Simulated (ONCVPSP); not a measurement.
Pseudopotential generation for silicon: ONCV, PBE, scalar-relativistic.

Input for ONCVPSP 4.0.1:

```
# ATOM AND REFERENCE CONFIGURATION
# atsym  z   nc   nv     iexc    psfile
  Si 14.00    3    2        4      upf
#
#   n    l    f
    1    0    2.00
    2    0    2.00
    2    1    6.00
    3    0    1.00
    3    1    3.00
#
# PSEUDOPOTENTIAL AND OPTIMIZATION
# lmax
    2
#
#   l,   rc,      ep,       ncon, nbas, qcut
    0    1.50    0.00    4    7    4.10
    1    1.60    0.00    4    8    4.40
    2    1.35    0.19    4    7    7.70
#
# LOCAL POTENTIAL
# lloc, lpopt,  rc(5),   dvloc0
    4    5    1.15    6.00
#
# VANDERBILT-KLEINMAN-BYLANDER PROJECTORs
# l, nproj, debl
    0    2    3.60
    1    2    1.60
    2    2    2.40
#
# MODEL CORE CHARGE
# icmod, fcfact, rcfact
    0    0.00    0.00
#
# LOG DERIVATIVE ANALYSIS
# epsh1, epsh2, depsh
   -2.00    5.00    0.02
#
# OUTPUT GRID
# rlmax, drl
    6.00    0.01
#
# TEST CONFIGURATIONS
# ncnf
    4
# nvcnf
#   n    l    f
    2
    3    0    2.00
    3    1    2.00
#
    2
    3    0    2.00
    3    1    1.00
#
    2
    3    0    2.00
    3    1    0.00
#
    2
    3    0    1.00
    3    1    2.00
#
```

Command:

```bash
oncvpsp.x < Si.dat > Si.out
```

Resulting log (shortened: citation, most of the input echo, consistency checks and plot data are left out):

```
ONCVPSP  (Optimized Norm-Conservinng Vanderbilt PSeudopotential)
scalar-relativistic version 4.0.1

#   n    l    f        energy (Ha)
    1    0    2.00    -6.5694718E+01
    2    0    2.00    -5.1873699E+00
    2    1    6.00    -3.5721621E+00
    3    0    1.00    -4.2488424E-01
    3    1    3.00    -1.7157127E-01

Reference configufation results
  iterations    22
  all-electron total energy (Ha)   -2.89586398D+02

Begin loop to  construct optimized pseudo wave functions
and semi-local pseudopoentials for all angular momenta

   Wellstate for l =  0  n =  5
     eigenvalue =   3.1751
     asymptotic potential =   3.6751
     half-point radius =  3.0476

Calculating optimized projector #   1

 for l=   0

    Fraction of norm inside rc  0.220437
    Optimizing pswf for qcut=   4.09 a_B^-1,  ecut=   8.38 Ha
    Residual kinetic energy error=  4.92D-04 Ha

    Energy error per electron        Cutoff
         Ha          eV             Ha
         0.01000     0.27211        5.02
         0.00100     0.02721        7.59
         0.00010     0.00272       17.93
         0.00001     0.00027       52.28

Calculating optimized projector #   2

 for l=   0

    Fraction of norm inside rc  0.104990
    Optimizing pswf for qcut=   4.09 a_B^-1,  ecut=   8.38 Ha
    Residual kinetic energy error=  2.94D-02 Ha

    Energy error per electron        Cutoff
         Ha          eV             Ha
         0.01000     0.27211       16.99
         0.00100     0.02721       68.52
         0.00010     0.00272       81.08
         0.00001     0.00027      110.18

   Wellstate for l =  1  n =  4
     eigenvalue =   1.4284
     asymptotic potential =   1.9284
     half-point radius =  3.0179

Calculating optimized projector #   1

 for l=   1

    Fraction of norm inside rc  0.150999
    Optimizing pswf for qcut=   4.41 a_B^-1,  ecut=   9.71 Ha
    Residual kinetic energy error=  1.01D-04 Ha

    Energy error per electron        Cutoff
         Ha          eV             Ha
         0.01000     0.27211        2.10
         0.00100     0.02721        3.25
         0.00010     0.00272       10.53
         0.00001     0.00027       74.32

Calculating optimized projector #   2

 for l=   1

    Fraction of norm inside rc  0.219767
    Optimizing pswf for qcut=   4.41 a_B^-1,  ecut=   9.71 Ha
    Residual kinetic energy error=  1.22D-02 Ha

    Energy error per electron        Cutoff
         Ha          eV             Ha
         0.01000     0.27211       14.01
         0.00100     0.02721       90.47
         0.00010     0.00272      107.49
         0.00001     0.00027      138.95

   Wellstate for l =  2  n =  3
     eigenvalue =   0.1900
     asymptotic potential =   0.6900
     half-point radius =  5.8763

   Wellstate for l =  2  n =  5
     eigenvalue =   2.5900
     asymptotic potential =   3.0900
     half-point radius =  3.6911

Calculating optimized projector #   1

 for l=   2

    Fraction of norm inside rc  0.042849
    Optimizing pswf for qcut=   7.69 a_B^-1,  ecut=  29.59 Ha
    Residual kinetic energy error=  2.83D-05 Ha

    Energy error per electron        Cutoff
         Ha          eV             Ha
         0.01000     0.27211        8.75
         0.00100     0.02721       18.43
         0.00010     0.00272       25.76
         0.00001     0.00027       45.14

Calculating optimized projector #   2

 for l=   2

    Fraction of norm inside rc  0.133407
    Optimizing pswf for qcut=   7.69 a_B^-1,  ecut=  29.59 Ha
    Residual kinetic energy error=  1.02D-03 Ha

    Energy error per electron        Cutoff
         Ha          eV             Ha
         0.01000     0.27211       21.21
         0.00100     0.02721       29.61
         0.00010     0.00272       52.63
         0.00001     0.00027      100.26

Construct Vanderbilt / Kleinmman-Bylander projectors

B matrix Hermiticity error, ll=   0
   1   2   -1.7363E-04

  Orthonormal projector coefficients  8.3760E+00  1.2880E+00

B matrix Hermiticity error, ll=   1
   1   2    6.3719E-05

  Orthonormal projector coefficients  4.2868E+01  8.1592E-01

B matrix Hermiticity error, ll=   2
   1   2   -3.4545E-05

  Orthonormal projector coefficients -8.3259E+00 -2.0441E+00

Pseudoatom total energy   -3.493029

Diagnostic tests using Vanderbilt-Kleinman-Bylander pseudopotentials
  1 or more projectors used as specified by nproj input data

   l    rcore       rmatch      e in        delta e   norm test  slope test

   0   1.5039994   1.5496640  -0.4248842  -0.0000006   1.0000248   1.0000139
   0   1.5039994   1.5496640   3.1751158   0.0000014   1.0002612   1.0002612

   1   1.6062955   1.6550661  -0.1715713   0.0000022   1.0000228   1.0000172
   1   1.6062955   1.6550661   1.4284287   0.0000099   1.0001246   1.0001246

   2   1.3504671   1.3914702   0.1900000   0.0000155   1.0000560   1.0000560
   2   1.3504671   1.3914702   2.5900000   0.0000177   1.0001587   1.0001587

 Testing for bound ghosts
   n   l    E NL Schr. Eq   E Basis Diag.   E Cutoff

   1   0       -0.424885       -0.405583     82.15

   2   1       -0.171569       -0.132854    116.27

 Testing for highly-localized positive-energy ghosts
       l    <radius>/rc     E Basis Diag.   E Cutoff

       1        0.514147       24.773008    116.27  WARNING - GHOST(+)

       1        0.652144      118.246559    116.27  WARNING - GHOST(+)

Test configuration 0

   n   l     f        eae           eps        diff
   1   0  2.0000  -65.69471830
   2   0  2.0000   -5.18736989
   2   1  6.0000   -3.57216206
   3   0  1.0000   -0.42488424   -0.42488480   -5.64D-07
   3   1  3.0000   -0.17157127   -0.17156906    2.22D-06

    Total energies and differences
      AE_ref= -2.89586398D+02  AE_tst= -2.89586398D+02  dif=  0.00D+00
      PS_ref= -3.49302935D+00  PS_tst= -3.49302935D+00  dif= -1.78D-15
      PSP excitation error=  1.78D-15

Test configuration 1

   n   l     f        eae           eps        diff
   1   0  2.0000  -65.63199305
   2   0  2.0000   -5.12654738
   2   1  6.0000   -3.51173570
   3   0  2.0000   -0.39736459   -0.39757724   -2.13D-04
   3   1  2.0000   -0.14998149   -0.15002904   -4.75D-05

    Total energies and differences
      AE_ref= -2.89586398D+02  AE_tst= -2.89836820D+02  dif= -2.50D-01
      PS_ref= -3.49302935D+00  PS_tst= -3.74354647D+00  dif= -2.51D-01
      PSP excitation error=  9.48D-05

Test configuration 2

   n   l     f        eae           eps        diff
   1   0  2.0000  -65.98789348
   2   0  2.0000   -5.47570426
   2   1  6.0000   -3.86146401
   3   0  2.0000   -0.69950321   -0.69989019   -3.87D-04
   3   1  1.0000   -0.42834919   -0.42866913   -3.20D-04

    Total energies and differences
      AE_ref= -2.89586398D+02  AE_tst= -2.89552380D+02  dif=  3.40D-02
      PS_ref= -3.49302935D+00  PS_tst= -3.45892011D+00  dif=  3.41D-02
      PSP excitation error= -9.13D-05

Test configuration 3

   n   l     f        eae           eps        diff
   1   0  2.0000  -66.43699071
   2   0  2.0000   -5.90942986
   2   1  6.0000   -4.29635628
   3   0  2.0000   -1.04868596   -1.04890403   -2.18D-04

    Total energies and differences
      AE_ref= -2.89586398D+02  AE_tst= -2.88964655D+02  dif=  6.22D-01
      PS_ref= -3.49302935D+00  PS_tst= -2.87072828D+00  dif=  6.22D-01
      PSP excitation error= -5.58D-04

Test configuration 4

   n   l     f        eae           eps        diff
   1   0  2.0000  -66.04811752
   2   0  2.0000   -5.53439407
   2   1  6.0000   -3.91967389
   3   0  1.0000   -0.72644023   -0.72632517    1.15D-04
   3   1  2.0000   -0.45152759   -0.45159268   -6.51D-05

    Total energies and differences
      AE_ref= -2.89586398D+02  AE_tst= -2.89279311D+02  dif=  3.07D-01
      PS_ref= -3.49302935D+00  PS_tst= -3.18589662D+00  dif=  3.07D-01
      PSP excitation error= -4.61D-05
```

The run took about 3.3 s on one core of a shared server CPU.
